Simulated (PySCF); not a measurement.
Values are calculated unless marked as measured or tabulated.
SiGeH3F2

SiGeH3F2 is a small molecule (built as: Ge site whose three back bonds go to SiH3, F, F), neutral, doublet. The structure, one conformer, was relaxed in the gas phase by PBE0-D3(BJ)/def2-SVP. No frequency run checks that it is a minimum.

SMILES: [F][Ge]([F])[SiH3]

Coordinates in Å:
```
Ge1    -0.418   -1.220    0.726
Si2     0.686    0.586   -0.509
F3     -1.100   -0.498    2.163
F4     -1.846   -1.631   -0.191
H5     -0.282    1.700   -0.726
H6      1.847    1.026    0.315
H7      1.144    0.003   -1.801
```

EPR values by unrestricted B3LYP, IGLO-III on F Si, def2-TZVP-core on Ge, pcH-1 on H (-core: s and p functions uncontracted, three tight s functions added).

Q: Predict g and the largest hyperfine couplings. Where does the spin sit?

A: g = 1.9883, 2.0003, 2.0026. The spin sits on Ge1 (65 %, bonded to 2 F + 1 Si) by Mulliken populations.
```tsv
atom	isotope	isotropic (MHz)	dipolar, principal values (MHz)
F3	19F	117.3	-136.8, -124.6, 261.4
F4	19F	115.9	-136.5, -124.4, 260.9
Ge1	73Ge	-269.2	-50.2, 24.0, 26.2
Si2	29Si	-204.2	-64.0, 30.9, 33.1
H5	1H	54.1	-4.3, 0.6, 3.8
H7	1H	0.1	-4.0, -0.7, 4.7
```

Q: How do the isotropic couplings move with BHandHLYP?

A: F3 117.3 to 145.7 MHz, F4 115.9 to 144.2 MHz, Ge1 -269.2 to -285.1 MHz, Si2 -204.2 to -202.3 MHz.

Hyperfine couplings lack scalar relativity, which matters from Cu on.

Time and hardware: of two timed runs behind this (inputs of 7 atoms), the shorter took 2 min of wall time and the longer 2.2 min, on one thread of Arm Neoverse N1. The hosts were shared, so the times are rough.
